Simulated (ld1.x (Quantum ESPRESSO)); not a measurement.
PBE RRKJ dataset for nickel, scalar-relativistic all-electron reference.

Input for ld1.x (Quantum ESPRESSO) 7.5:

```
&input
   title='Ni', zed=28., rel=1, dft='PBE', iswitch=3,
   config='[Ar] 3d8 4s1 4p0',
   nld=3, rlderiv=1.30, eminld=-11.0, emaxld=5.0, deld=0.04
 /
 &inputp
   pseudotype=2, tm=.false., lloc=0,
   nlcc=.true., new_core_ps=.true., rcore=0.50,
   file_pseudopw='Ni.UPF', file_wfcaegen='ae.wfc', file_wfcncgen='nc.wfc', file_beta='beta', file_chi='chi'
 /
3
3P  2  1   6.00   0.00  0.75  0.75  0.0
3D  3  2   8.00   0.00  1.05  1.05  0.0
3S  1  0   2.00   0.00  1.20  1.20  0.0
 &test
   configts(1)='3s2 3p6 3d8 4s1 4p0'
 /
```

Command:

```bash
ld1.x < Ni.in > Ni.out
```

The program printed (shortened: banner, matrices, multipoles, cross overlaps and the repeated all-electron block are left out):

```
Program LD1 v.7.5
     --------------------------- All-electron run ----------------------------

     Ni
     scalar relativistic calculation

     atomic number is 28.00
     dft =PBE   lsd =0 sic =0 latt =0  beta=0.20 tr2=1.0E-14
     Exchange-correlation= PBE
                           (   1   4   3   4   0   0   0)
     mesh =1195 r(mesh) =  98.77016 a.u. xmin = -7.00 dx = 0.01250
     1 Ry =  13.60569312 eV, c = 137.03599908

     n l     nl                  e(Ry)          e(Ha)          e(eV)
     1 0     1S 1( 2.00)      -604.2594      -302.1297     -8221.3681
     2 0     2S 1( 2.00)       -72.8221       -36.4111      -990.7952
     2 1     2P 1( 6.00)       -62.7431       -31.3715      -853.6627
     3 0     3S 1( 2.00)        -8.8322        -4.4161      -120.1677
     3 1     3P 1( 6.00)        -5.9174        -2.9587       -80.5105
     3 2     3D 1( 8.00)        -1.3174        -0.6587       -17.9241
     4 0     4S 1( 1.00)        -0.9690        -0.4845       -13.1838
     4 1     4P 1( 0.00)        -0.5573        -0.2787        -7.5825

     final scf error:  6.5E-15 reached in  30 iterations

     Etot =   -3040.392221 Ry,   -1520.196111 Ha,  -41366.643535 eV

     Ekin =    3082.650373 Ry,    1541.325186 Ha,   41941.594975 eV
     Encl =   -7279.716439 Ry,   -3639.858220 Ha,  -99045.587898 eV
     Eh   =    1282.736655 Ry,     641.368328 Ha,   17452.521292 eV
     Exc  =    -126.062810 Ry,     -63.031405 Ha,   -1715.171904 eV

     normalization and overlap integrals

     s(1S/1S) =  1.000000  <r> =   0.0541  <r2> =    0.0039  r(max) =   0.0353
     s(2S/2S) =  1.000000  <r> =   0.2449  <r2> =    0.0708  r(max) =   0.2055
     s(2P/2P) =  1.000000  <r> =   0.2153  <r2> =    0.0569  r(max) =   0.1641
     s(3S/3S) =  1.000000  <r> =   0.7404  <r2> =    0.6333  r(max) =   0.6410
     s(3P/3P) =  1.000000  <r> =   0.7789  <r2> =    0.7166  r(max) =   0.6491
     s(3D/3D) =  1.000000  <r> =   0.9910  <r2> =    1.3076  r(max) =   0.6331
     s(4S/4S) =  1.000000  <r> =   2.5428  <r2> =    7.4295  r(max) =   2.1282
     s(4P/4P) =  1.000000  <r> =   3.2859  <r2> =   12.5165  r(max) =   2.6988

     ------------------------ End of All-electron run ------------------------

     --------------------- Generating NC pseudopotential ---------------------

      Generating local pot.: lloc=0, matching radius rcloc =   1.2000

      Computing core charge for nlcc:

       r > 0.51 : true rho core
      Core charge pseudized with two Bessel functions
      Integrated core pseudo-charge :   4.15

      Wfc   3P  rcut= 0.754  Estimated cut-off energy=      309.17 Ry
      This function has    0 nodes for 0 < r <    0.754

      Wfc   3D  rcut= 1.044  Estimated cut-off energy=      213.82 Ry
      This function has    0 nodes for 0 < r <    1.044

     ------------------- End of pseudopotential generation -------------------

     Computing logarithmic derivative in   1.29896
     Computing logarithmic derivative in   1.29896
     Computing the partial wave expansion
       no projector for channel:   0
     R is outside the sphere for l=    1 j= 0.00
     R is outside the sphere for l=    2 j= 0.00

     ---------------------- Testing the pseudopotential ----------------------

     Ni
     scalar relativistic calculation

     atomic number is 28.00   valence charge is 18.00
     dft =PBE   lsd =0 sic =0 latt =0  beta=0.20 tr2=1.0E-14
     mesh =1195 r(mesh) =  98.77016 xmin = -7.00 dx = 0.01250

     n l     nl             e AE (Ry)        e PS (Ry)    De AE-PS (Ry)
     1 0     3S   1( 2.00)       -8.83216       -8.83216       -0.00001
     2 1     3P   1( 6.00)       -5.91742       -5.91742        0.00000
     3 2     3D   1( 8.00)       -1.31740       -1.31741        0.00001
     2 0     4S   1( 1.00)       -0.96899       -1.06158        0.09259  !
     3 1     4P   1( 0.00)       -0.55731       -0.57222        0.01492  !

     eps = 9.3E-15  iter = 21

     Etot =   -3040.392221 Ry,   -1520.196111 Ha,  -41366.643535 eV
     Etotps =  -350.862541 Ry,    -175.431270 Ha,   -4773.728060 eV

     Ekin =     187.387202 Ry,      93.693601 Ha,    2549.532769 eV
     Encl =    -704.162766 Ry,    -352.081383 Ha,   -9580.622501 eV
     Ehrt =     283.628950 Ry,     141.814475 Ha,    3858.968448 eV
     Ecxc =     -47.012617 Ry,     -23.506309 Ha,    -639.639242 eV
     (Ecc =     -11.686327 Ry,      -5.843163 Ha,    -159.000573 eV)
     Epseu=     -70.703310 Ry,     -35.351655 Ha,    -961.967535 eV

     ---------------------- End of pseudopotential test ----------------------
```

The potential misses its own reference levels by up to 1.3 eV, so it is not fit for use. ld1.x takes every shell without a wave as core, so the model core holds the 4s electrons as well and exchange and correlation see them twice. This cancels in the reference configuration, but the file is broken for other ones, and its errors say nothing about a proper core correction.

Generation and configuration tests took about 6.8 s on one core of a shared server CPU.

Transferability test of the new file with ld1.x, input:

```
&input
   title='Ni', zed=28., rel=1, dft='PBE', iswitch=2,
   config='[Ar] 3d8 4s1 4p0'
 /
 &test
   file_pseudo='Ni.UPF', nconf=8,
   configts(1)='3s2 3p6 3d8 4s1 4p0',
   configts(2)='3s2 3p6 3d8 4s2 4p0',
   configts(3)='3s2 3p6 3d8 4s0 4p0',
   configts(4)='3s2 3p6 3d7 4s0 4p0',
   configts(5)='3s2 3p6 3d7 4s2 4p0',
   configts(6)='3s2 3p6 3d8 4s1.5 4p0',
   configts(7)='3s2 3p6 3d8 4s0 4p2',
   configts(8)='3s2 3p6 3d7 4s2 4p1'
 /
```

```bash
ld1.x < Ni.test.in > Ni.test.out
```

Pseudopotential blocks of its output, shortened (energy terms left out):

```
     ---------------------- Testing the pseudopotential ----------------------

     n l     nl             e AE (Ry)        e PS (Ry)    De AE-PS (Ry)
     1 0     3S   1( 2.00)       -8.83216       -8.83216       -0.00001
     2 1     3P   1( 6.00)       -5.91742       -5.91742        0.00000
     3 2     3D   1( 8.00)       -1.31740       -1.31741        0.00001
     2 0     4S   1( 1.00)       -0.96899       -1.06158        0.09259  !
     3 1     4P   1( 0.00)       -0.55731       -0.57222        0.01492  !

     eps = 9.2E-15  iter = 16

     Etot =   -3040.392221 Ry,   -1520.196111 Ha,  -41366.643535 eV
     Etotps =  -350.862542 Ry,    -175.431271 Ha,   -4773.728081 eV

     ---------------------- End of pseudopotential test ----------------------

          ---------------------- Testing the pseudopotential ----------------------

     n l     nl             e AE (Ry)        e PS (Ry)    De AE-PS (Ry)
     1 0     3S   1( 2.00)       -8.16269       -8.11036       -0.05233  !
     2 1     3P   1( 6.00)       -5.24690       -5.19647       -0.05043  !
     3 2     3D   1( 8.00)       -0.65222       -0.60384       -0.04838  !
     2 0     4S   1( 2.00)       -0.41473       -0.45296        0.03823  !
     3 1     4P   1( 0.00)       -0.09004       -0.07342       -0.01663  !

     eps = 4.8E-15  iter = 16

     Etot =   -3041.077413 Ry,   -1520.538706 Ha,  -41375.966038 eV
     Etotps =  -351.612187 Ry,    -175.806093 Ha,   -4783.927509 eV
     dEtot_ae =      -0.685191 Ry
     dEtot_ps =      -0.749644 Ry,   Delta E=       0.064453 Ry

     ---------------------- End of pseudopotential test ----------------------

          ---------------------- Testing the pseudopotential ----------------------

     n l     nl             e AE (Ry)        e PS (Ry)    De AE-PS (Ry)
     1 0     3S   1( 2.00)       -9.60968       -9.67406        0.06438  !
     2 1     3P   1( 6.00)       -6.69549       -6.75646        0.06097  !
     3 2     3D   1( 8.00)       -2.08483       -2.14298        0.05815  !
     2 0     4S   1( 0.00)       -1.59120       -1.74864        0.15744  !
     3 1     4P   1( 0.00)       -1.10409       -1.16867        0.06458  !

     eps = 6.3E-15  iter = 12

     Etot =   -3039.116953 Ry,   -1519.558476 Ha,  -41349.292622 eV
     Etotps =  -349.463140 Ry,    -174.731570 Ha,   -4754.688238 eV
     dEtot_ae =       1.275269 Ry
     dEtot_ps =       1.399403 Ry,   Delta E=      -0.124134 Ry

     ---------------------- End of pseudopotential test ----------------------

          ---------------------- Testing the pseudopotential ----------------------

     n l     nl             e AE (Ry)        e PS (Ry)    De AE-PS (Ry)
     1 0     3S   1( 2.00)      -11.06764      -11.14049        0.07284  !
     2 1     3P   1( 6.00)       -8.13681       -8.20451        0.06770  !
     3 2     3D   1( 7.00)       -3.45909       -3.52263        0.06354  !
     2 0     4S   1( 0.00)       -2.46040       -2.68927        0.22886  !
     3 1     4P   1( 0.00)       -1.87049       -1.97030        0.09980  !

     eps = 5.9E-15  iter = 15

     Etot =   -3036.363194 Ry,   -1518.181597 Ha,  -41311.825830 eV
     Etotps =  -346.647512 Ry,    -173.323756 Ha,   -4716.379677 eV
     dEtot_ae =       4.029027 Ry
     dEtot_ps =       4.215030 Ry,   Delta E=      -0.186003 Ry

     ---------------------- End of pseudopotential test ----------------------

          ---------------------- Testing the pseudopotential ----------------------

     n l     nl             e AE (Ry)        e PS (Ry)    De AE-PS (Ry)
     1 0     3S   1( 2.00)       -9.34722       -9.27523       -0.07199  !
     2 1     3P   1( 6.00)       -6.41800       -6.35010       -0.06790  !
     3 2     3D   1( 7.00)       -1.76401       -1.69890       -0.06511  !
     2 0     4S   1( 2.00)       -1.10187       -1.18777        0.08590  !
     3 1     4P   1( 0.00)       -0.64399       -0.64179       -0.00220

     eps = 2.5E-15  iter = 11

     Etot =   -3039.892641 Ry,   -1519.946321 Ha,  -41359.846405 eV
     Etotps =  -350.482626 Ry,    -175.241313 Ha,   -4768.559050 eV
     dEtot_ae =       0.499580 Ry
     dEtot_ps =       0.379917 Ry,   Delta E=       0.119663 Ry

     ---------------------- End of pseudopotential test ----------------------

          ---------------------- Testing the pseudopotential ----------------------

     n l     nl             e AE (Ry)        e PS (Ry)    De AE-PS (Ry)
     1 0     3S   1( 2.00)       -8.48230       -8.45458       -0.02772  !
     2 1     3P   1( 6.00)       -5.56705       -5.54047       -0.02658  !
     3 2     3D   1( 8.00)       -0.97032       -0.94488       -0.02543  !
     2 0     4S   1( 1.50)       -0.68198       -0.74584        0.06386  !
     3 1     4P   1( 0.00)       -0.31049       -0.30694       -0.00355

     eps = 4.3E-15  iter = 12

     Etot =   -3040.804182 Ry,   -1520.402091 Ha,  -41372.248545 eV
     Etotps =  -351.313532 Ry,    -175.656766 Ha,   -4779.864109 eV
     dEtot_ae =      -0.411961 Ry
     dEtot_ps =      -0.450990 Ry,   Delta E=       0.039029 Ry

     ---------------------- End of pseudopotential test ----------------------

          ---------------------- Testing the pseudopotential ----------------------

     n l     nl             e AE (Ry)        e PS (Ry)    De AE-PS (Ry)
     1 0     3S   1( 2.00)       -8.43277       -8.44421        0.01144  !
     2 1     3P   1( 6.00)       -5.51766       -5.52621        0.00855  !
     3 2     3D   1( 8.00)       -0.91464       -0.92053        0.00590  !
     2 0     4S   1( 0.00)       -0.57727       -0.65649        0.07922  !
     3 1     4P   1( 2.00)       -0.20709       -0.20439       -0.00271

     eps = 7.7E-15  iter = 16

     Etot =   -3040.379002 Ry,   -1520.189501 Ha,  -41366.463673 eV
     Etotps =  -350.775207 Ry,    -175.387603 Ha,   -4772.539815 eV
     dEtot_ae =       0.013220 Ry
     dEtot_ps =       0.087336 Ry,   Delta E=      -0.074116 Ry

     ---------------------- End of pseudopotential test ----------------------

          ---------------------- Testing the pseudopotential ----------------------

     n l     nl             e AE (Ry)        e PS (Ry)    De AE-PS (Ry)
     1 0     3S   1( 2.00)       -8.77313       -8.69108       -0.08205  !
     2 1     3P   1( 6.00)       -5.84367       -5.76517       -0.07850  !
     3 2     3D   1( 7.00)       -1.19138       -1.11548       -0.07590  !
     2 0     4S   1( 2.00)       -0.59353       -0.65476        0.06123  !
     3 1     4P   1( 1.00)       -0.19240       -0.17566       -0.01673  !

     eps = 9.9E-15  iter = 16

     Etot =   -3040.302371 Ry,   -1520.151185 Ha,  -41365.421059 eV
     Etotps =  -350.881225 Ry,    -175.440613 Ha,   -4773.982274 eV
     dEtot_ae =       0.089850 Ry
     dEtot_ps =      -0.018683 Ry,   Delta E=       0.108533 Ry

     ---------------------- End of pseudopotential test ----------------------
```
